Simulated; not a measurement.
Reactions of CH5ClGeSe, SMILES `Cl[CH2][GeH2][SeH]`.

Gas-phase electronic energies from the program, PBE0-D4/def2-TZVP geometries. CCSD(T)/CBS is the MP2 limit (def2-TZVPP, def2-QZVPP) plus CCSD(T) − MP2 in def2-TZVPP, frozen cores. This one scheme is used for every species. DFT in def2-TZVPP. For Ge, Se outer-core shells are correlated without core-valence functions, which leaves a few kJ/mol of doubt a bond. Scalar relativity is left out up to krypton. Each species was taken in one conformer, which may not be the lowest. Close contacts that the SMILES don't draw, and that count in the energies: Cl···Al 2.60 Å in `[CH3][Al]([OH])[CH2]Cl`.

```csv
reaction,ωB97M-V (kcal/mol),ωB97X-V (kcal/mol),CCSD/CBS(def2) (kcal/mol),CCSD(T)/CBS(def2) (kcal/mol)
`Cl[CH2][GeH2][SeH]` → `[CH3][GeH]([Cl])[SeH]`,-38.9,-38.5,-38.8,-38.5
`Cl[CH2][GeH2][SeH]` + `[OH][AlH][OH]` → `[OH][Al]([OH])[SeH]` + `Cl[CH2][GeH3]`,-12.4,-12.5,-13.5,-13.3
`Cl[CH2][GeH2][SeH]` + NH₃ → `[NH2][GeH2][CH2]Cl` + H₂Se,13.0,12.5,13.2,13.4
`Cl[CH2][GeH2][SeH]` + `C[O][AlH][NH2]` → `C[O][AlH][SeH]` + `[NH2][GeH2][CH2]Cl`,5.8,5.4,5.4,5.1
`Cl[CH2][GeH2][SeH]` + H₂ → `[GeH3][SeH]` + `CCl`,-9.4,-9.9,-9.6,-8.1
`Cl[CH2][GeH2][SeH]` + H₂ → `[CH3][GeH2][SeH]` + HCl,-23.6,-23.4,-24.6,-23.4
`Cl[CH2][GeH2][SeH]` + H₂ → `Cl[CH2][GeH3]` + H₂Se,9.1,8.6,8.7,9.8
`Cl[CH2][GeH2][SeH]` + `C[O][Al]([CH3])[OH]` → `C[O][GeH2][SeH]` + `[CH3][Al]([OH])[CH2]Cl`,18.9,19.0,20.8,20.0
`Cl[CH2][GeH2][SeH]` + BH₃ → `B[CH2][GeH2][SeH]` + HCl,-25.0,-23.9,-25.0,-25.2
`Cl[CH2][GeH2][SeH]` + `CC(N)=S` → `[NH2][GeH2][CH2]Cl` + `CC(=S)[SeH]`,23.5,23.8,21.5,20.4
```

Largest T1 diagnostic: 0.016, for `CC(N)=S`.

Wall times of runs on species here (2 to 12 atoms): PBE0-D4/def2-TZVPP single point (22 runs), 0.05 to 7 s each; PBE0-D4/def2-TZVP vibrational analysis (15 runs), 0.15 s to 3.4 min each. They ran on 2 to 4 threads of various AMD EPYC, Arm Neoverse and Intel Xeon processors (where recorded). Some hosts were shared, and the program was a development build.
